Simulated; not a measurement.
The numbers below are computed, except where a source is named.
Problem. Excited configurations of Db3+: one electron is placed in a higher orbital outside [Rn] 5f14 6d1. The ground configuration is [Rn] 5f14 6d2. Code: a radial shooting solver on a logarithmic mesh with Libxc functionals. Model: non-relativistic Kohn-Sham, PBE, spin-unpolarised, spherical densities, point nucleus; relativity is left out, which matters for an element this heavy. Excitation = E - E(ground); binding = E(ion) - E, where the ion is the core of charge +4; n* = 4/sqrt(2 binding) in atomic units, and the quantum defect is n - n*.

| outer orbital | excitation (eV) | binding (eV) | n* | quantum defect | eigenvalue (eV) | <r> (bohr) |
|---|---|---|---|---|---|---|
| 7s | 6.147 | 28.037 | 2.786 | 4.214 | -24.554 | 3.076 |
| 7p | 11.110 | 23.073 | 3.072 | 3.928 | -20.085 | 3.492 |
| 7d | 18.204 | 15.980 | 3.691 | 3.309 | -13.915 | 4.597 |
| 7f | 24.578 | 9.605 | 4.761 | 2.239 | -8.329 | 7.185 |

Estimate the row for 6f.

Solution. excitation (eV) 19.514; binding (eV) 14.669; n* 3.852; quantum defect 2.148; eigenvalue (eV) -12.050; <r> (bohr) 4.012. The Delta-SCF ionisation energy is 34.183 eV (NIST Atomic Spectra Database: 33 eV, theoretical). Self-interaction in the functional shifts the binding energies and quantum defects, so they are the method's values and not measured ones. Relativity is left out here, which matters for elements this heavy. Spin polarisation and multiplet splitting are left out, so open shells lie too high by an amount that depends on their filling.

Beside tabulated values, note that spin-unpolarised runs miss the spin-polarisation part of the exchange energy of open shells.

Time and hardware: 7 timed runs behind this took 0.19 to 0.24 s of wall time each (median 0.21 s), on one thread (processor not recorded).
